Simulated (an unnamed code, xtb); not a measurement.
One start, two levels: Sn(OH)3 (intended: SMILES [OH][Sn]([OH])[OH]), all coordinates scaled by 0.88.

```xyz
7

Sn    -0.4093     0.5439     0.2113
O     -0.3015     0.3927    -1.6272
H      0.3449     0.7921    -1.9917
O      1.3271     0.6872     0.8186
H      1.5031     0.2175     1.4971
O     -0.9934    -1.0977     0.8144
H     -1.4711    -1.5355     0.2774
```
Charge 0, spin multiplicity 2.

With GFN2-xTB (xtb 6.7.1) the first stationary point (minimum) lies 212.3 kJ/mol below the start; the intended bonds are there; point group C3.

### Question
What does B3LYP (VWN5)-D3(BJ)/def2-TZVP with def2 ECPs, unrestricted in the unnamed code give from the same start?

### Answer
The same connectivity: the first stationary point (minimum) lies 219.5 kJ/mol below the start; the intended bonds are there; point group C3.
Bonds (Å): Sn1–O2 1.993, Sn1–O4 1.993, Sn1–O6 1.993, O2–H3 0.966, O4–H5 0.966, O6–H7 0.966; angles (°): O2–Sn1–O4 105.5, O2–Sn1–O6 105.5, O4–Sn1–O6 105.5, Sn1–O2–H3 112.7, Sn1–O4–H5 112.7, Sn1–O6–H7 112.7. Spin–orbit coupling is left out, which matters for heavy atoms.
GFN2-xTB: This xTB method has no spin polarisation; the multiplicity only sets the occupations.
B3LYP (VWN5)-D3(BJ): <S²> = 0.76. Bonds are judged by distance (1.2 times the sum of covalent radii, 1.32 for bridging hydrogen, 1.5 where pieces are held stiffly; atoms across a flat four-ring of two O, N, S or halogen bridges, and doubly bridged s-block atoms, are not joined).
